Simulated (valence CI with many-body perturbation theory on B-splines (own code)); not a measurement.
E1 line list for Cm⁶²⁺

Computed by relativistic CI+MBPT: six valence electrons over a frozen Dirac-Fock core [Ar] 3d10, radial functions for each j: 9 s, 9 p, 8 d, 6 f, 3 g, 1 h, with the one-electron correlation potential Σ1 (screened to all orders), the two-electron term Σ2, the three-electron term Σ3, Breit, model QED; selected single and double excitations, second order for the rest, scaled by the run's own slope (own B-spline code, finite nucleus).

The last digits are not significant, and no measured levels were compared; by estimate large intervals hold to a few tenths of a per cent, small ones and those within an open d or f shell to about a per cent. Among the levels kept, up to 680 cm⁻¹ of a level comes from second order outside the variational space, and about a tenth of that is noise between levels of different J, which matters for small intervals.

Lines 101 to 150 of 183 in falling wavelength, among levels below 672.55 eV, chosen from the strongest by gf and those to the six lowest levels. Wavelengths and rates use the calculated energies. Electric multipoles are in the length gauge with retardation, E1 and E2 with the static RPA response of the core. Weak lines are less certain than strong ones. Lines between different terms over intervals too small for the method are left out, as are lines whose strength nearly cancels. The highest levels of a list are the least certain.

Levels are named by their leading jj configuration (3d3/2^4 stands for four electrons in 3d with j = 3/2), which in mixed levels can hold well under half, so a name can repeat and another be missing. Letters in brackets count levels of one name in rising energy.

```
λ vac (nm)                               Upper                           Lower   A (s⁻¹)  S (a.u.)
     5.010      (4s^2 4p1/2^2 4d3/2 4d5/2) J=1  (4s^2 4p1/2^2 4p3/2 4d5/2) J=2  3.88e+10  7.23e-03
     5.009      (4s^2 4p1/2^2 4d3/2 4d5/2) J=4  (4s^2 4p1/2^2 4p3/2 4d5/2) J=4  5.42e+10  3.03e-02
     5.007  (4s^2 4p1/2 4p3/2^2 4d3/2) J=2 [b]        (4s^2 4p1/2 4p3/2^3) J=1  2.64e+09  8.18e-04
     5.006          (4s^2 4p1/2^2 4d3/2^2) J=0  (4s^2 4p1/2^2 4p3/2 4d3/2) J=1  1.21e+11  7.50e-03
     4.986      (4s^2 4p1/2^2 4p3/2 4f5/2) J=2  (4s^2 4p1/2^2 4p3/2 4d5/2) J=1  3.49e+09  1.07e-03
     4.967      (4s^2 4p1/2^2 4p3/2 4f5/2) J=3  (4s^2 4p1/2^2 4p3/2 4d5/2) J=3  1.35e+10  5.71e-03
     4.936      (4s^2 4p1/2^2 4p3/2 4f5/2) J=1  (4s^2 4p1/2^2 4p3/2 4d5/2) J=1  9.18e+09  1.63e-03
     4.892  (4s^2 4p1/2 4p3/2^2 4d3/2) J=3 [b]        (4s^2 4p1/2 4p3/2^3) J=2  3.08e+09  1.25e-03
     4.871      (4s^2 4p1/2^2 4p3/2 4f5/2) J=2  (4s^2 4p1/2^2 4p3/2 4d5/2) J=3  1.11e+10  3.17e-03
     4.845  (4s^2 4p1/2 4p3/2^2 4d3/2) J=2 [c]        (4s^2 4p1/2 4p3/2^3) J=2  1.09e+09  3.06e-04
     4.798  (4s^2 4p1/2 4p3/2^2 4d3/2) J=1 [b]        (4s^2 4p1/2 4p3/2^3) J=2  1.41e+10  2.31e-03
     4.745      (4s^2 4p1/2^2 4p3/2 4f5/2) J=4  (4s^2 4p1/2^2 4p3/2 4d5/2) J=3  3.97e+09  1.89e-03
     4.733  (4s^2 4p1/2 4p3/2^2 4d3/2) J=2 [c]        (4s^2 4p1/2 4p3/2^3) J=1  2.32e+09  6.06e-04
     4.695      (4s^2 4p1/2^2 4p3/2 4f5/2) J=3  (4s^2 4p1/2^2 4p3/2 4d5/2) J=2  1.32e+09  4.71e-04
     4.688  (4s^2 4p1/2 4p3/2^2 4d3/2) J=1 [b]        (4s^2 4p1/2 4p3/2^3) J=1  6.97e+09  1.06e-03
     4.622  (4s^2 4p1/2 4p3/2^2 4d3/2) J=1 [c]        (4s^2 4p1/2 4p3/2^3) J=2  1.56e+07  2.28e-06
     4.609      (4s^2 4p1/2^2 4p3/2 4f5/2) J=2  (4s^2 4p1/2^2 4p3/2 4d5/2) J=2  8.33e+09  2.01e-03
     4.583      (4s^2 4p1/2^2 4p3/2 4f5/2) J=3  (4s^2 4p1/2^2 4p3/2 4d5/2) J=4  1.66e+08  5.51e-05
     4.566      (4s^2 4p1/2^2 4p3/2 4f5/2) J=1  (4s^2 4p1/2^2 4p3/2 4d5/2) J=2  7.36e+09  1.04e-03
     4.520  (4s^2 4p1/2 4p3/2^2 4d3/2) J=1 [c]        (4s^2 4p1/2 4p3/2^3) J=1  4.31e+09  5.89e-04
     4.461      (4s^2 4p1/2^2 4p3/2 4f7/2) J=3  (4s^2 4p1/2^2 4p3/2 4d5/2) J=3  6.49e+10  1.99e-02
     4.443      (4s^2 4p1/2^2 4p3/2 4f7/2) J=4  (4s^2 4p1/2^2 4p3/2 4d5/2) J=3  8.92e+10  3.47e-02
     4.393      (4s^2 4p1/2^2 4p3/2 4f5/2) J=4  (4s^2 4p1/2^2 4p3/2 4d5/2) J=4  8.88e+09  3.34e-03
     4.386      (4s^2 4p1/2^2 4p3/2 4f7/2) J=2  (4s^2 4p1/2^2 4p3/2 4d5/2) J=1  1.97e+11  4.10e-02
     4.297      (4s^2 4p1/2^2 4p3/2 4f7/2) J=2  (4s^2 4p1/2^2 4p3/2 4d5/2) J=3  2.37e+08  4.64e-05
     4.240      (4s^2 4p1/2^2 4p3/2 4f7/2) J=3  (4s^2 4p1/2^2 4p3/2 4d5/2) J=2  3.86e+11  1.02e-01
     4.150      (4s^2 4p1/2^2 4p3/2 4f7/2) J=5  (4s^2 4p1/2^2 4p3/2 4d5/2) J=4  5.24e+11  2.03e-01
     4.148      (4s^2 4p1/2^2 4p3/2 4f7/2) J=3  (4s^2 4p1/2^2 4p3/2 4d5/2) J=4  3.43e+09  8.46e-04
     4.133      (4s^2 4p1/2^2 4p3/2 4f7/2) J=4  (4s^2 4p1/2^2 4p3/2 4d5/2) J=4  1.56e+11  4.89e-02
     4.091      (4s^2 4p1/2^2 4p3/2 4f7/2) J=2  (4s^2 4p1/2^2 4p3/2 4d5/2) J=2  2.75e+11  4.65e-02
     3.911          (4s^2 4p1/2^2 4d5/2^2) J=2  (4s^2 4p1/2^2 4p3/2 4d5/2) J=1  6.75e+11  9.96e-02
     3.898      (4s^2 4p1/2^2 4d3/2 4d5/2) J=3  (4s^2 4p1/2^2 4p3/2 4d3/2) J=3  1.81e+11  3.70e-02
     3.865          (4s^2 4p1/2^2 4d5/2^2) J=4  (4s^2 4p1/2^2 4p3/2 4d5/2) J=3  1.74e+12  4.45e-01
     3.856      (4s^2 4p1/2^2 4p3/2 4d5/2) J=2      (4s^2 4p1/2^2 4p3/2^2) J=2  5.48e+11  7.76e-02
     3.856      (4s^2 4p1/2^2 4d3/2 4d5/2) J=4  (4s^2 4p1/2^2 4p3/2 4d3/2) J=3  2.59e+11  6.60e-02
     3.839          (4s^2 4p1/2^2 4d5/2^2) J=2  (4s^2 4p1/2^2 4p3/2 4d5/2) J=3  2.20e+11  3.08e-02
     3.826      (4s^2 4p1/2^2 4d3/2 4d5/2) J=2  (4s^2 4p1/2^2 4p3/2 4d3/2) J=3  2.24e+10  3.10e-03
     3.825      (4s^2 4p1/2^2 4d3/2 4d5/2) J=3  (4s^2 4p1/2^2 4p3/2 4d3/2) J=2  3.94e+11  7.62e-02
     3.821      (4s^2 4p1/2^2 4d3/2 4d5/2) J=2  (4s^2 4p1/2^2 4p3/2 4d3/2) J=1  3.36e+11  4.63e-02
     3.775      (4s^2 4p1/2^2 4d3/2 4d5/2) J=1  (4s^2 4p1/2^2 4p3/2 4d3/2) J=1  4.19e+11  3.34e-02
     3.775          (4s^2 4p1/2^2 4d5/2^2) J=0  (4s^2 4p1/2^2 4p3/2 4d5/2) J=1  1.84e+12  4.88e-02
     3.769      (4s^2 4p1/2^2 4p3/2 4d5/2) J=1      (4s^2 4p1/2^2 4p3/2^2) J=0  9.14e+11  7.24e-02
     3.761      (4s^2 4p1/2^2 4d3/2 4d5/2) J=1  (4s^2 4p1/2^2 4p3/2 4d3/2) J=0  4.46e+11  3.51e-02
     3.756      (4s^2 4p1/2^2 4d3/2 4d5/2) J=2  (4s^2 4p1/2^2 4p3/2 4d3/2) J=2  4.13e+11  5.40e-02
     3.711      (4s^2 4p1/2^2 4d3/2 4d5/2) J=1  (4s^2 4p1/2^2 4p3/2 4d3/2) J=2  5.77e+10  4.37e-03
     3.690      (4s^2 4p1/2^2 4p3/2 4d5/2) J=3      (4s^2 4p1/2^2 4p3/2^2) J=2  1.65e+12  2.87e-01
     3.675          (4s^2 4p1/2^2 4d5/2^2) J=2  (4s^2 4p1/2^2 4p3/2 4d5/2) J=2  9.55e+11  1.17e-01
     3.628          (4s^2 4p1/2^2 4d5/2^2) J=4  (4s^2 4p1/2^2 4p3/2 4d5/2) J=4  3.32e+11  7.04e-02
     3.627      (4s^2 4p1/2^2 4p3/2 4d5/2) J=1      (4s^2 4p1/2^2 4p3/2^2) J=2  1.21e+11  8.53e-03
     3.598      (4s^2 4p1/2^2 4p3/2 4f5/2) J=3  (4s^2 4p1/2^2 4p3/2 4d3/2) J=3  5.13e+10  8.25e-03
```

The calculation behind this took 14 min on one thread of Intel Xeon at 2.3 GHz. The host was shared with other jobs, which can slow a run.
